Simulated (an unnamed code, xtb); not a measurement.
One start relaxed at several levels (xtb for GFN2-xTB, else the unnamed code in def2-TZVP; the unnamed code runs unrestricted): Ge3H7 (intended: SMILES [GeH3][GeH][GeH3]), torsions set: Ge1-Ge2-Ge3-H8 = 90 deg, H4-Ge1-Ge2-Ge3 = 120 deg.

```xyz
10

Ge     0.1604     1.5860    -1.2322
Ge     0.3185    -0.8505    -0.9739
Ge    -0.5171    -1.4926     1.2480
H      1.4585     2.3236    -1.4867
H     -0.4288     2.3014    -0.0370
H     -0.7271     2.0373    -2.3653
H      1.8685    -0.9426    -0.6606
H     -1.9907    -1.8041     1.3546
H     -0.3052    -0.4453     2.3210
H      0.1631    -2.7131     1.8319
```
Charge 0, spin multiplicity 2.

Bonds are judged by distance (1.2 times the sum of covalent radii, 1.32 for bridging hydrogen, 1.5 where pieces are held stiffly; atoms across a flat four-ring of two O, N, S or halogen bridges, and doubly bridged s-block atoms, are not joined).

The multiplicity alone is fixed; the levels may sit in different spatial states.

```
level     first stationary point  lowering from it (kcal/mol)  final structure  point group  Ge–Ge bonds (Å)  Ge–H bonds (Å)  lowest mode (cm⁻¹)  rough cost (core-s, shared machine)
--------  ----------------------  ---------------------------  ---------------  -----------  ---------------  --------------  ------------------  -----------------------------------
GFN2-xTB                 minimum                          0.0       same bonds           Cs            2.453  1.509 to 1.580                  36                                    -
PBE                      minimum                          0.0       same bonds           Cs            2.443  1.547 to 1.562                  56                                  800
PBE0                     minimum                          0.0       same bonds           Cs              ___             ___                  60                                 2000
```

**Question.** Estimate the withheld PBE0 entries.

**Answer.** 
- PBE0, Ge–Ge bonds (Å): 2.424
- PBE0, Ge–H bonds (Å): 1.537 to 1.547

GFN2-xTB: This xTB method has no spin polarisation; the multiplicity only sets the occupations.
PBE, PBE0: At the end point <S²> = 0.75.
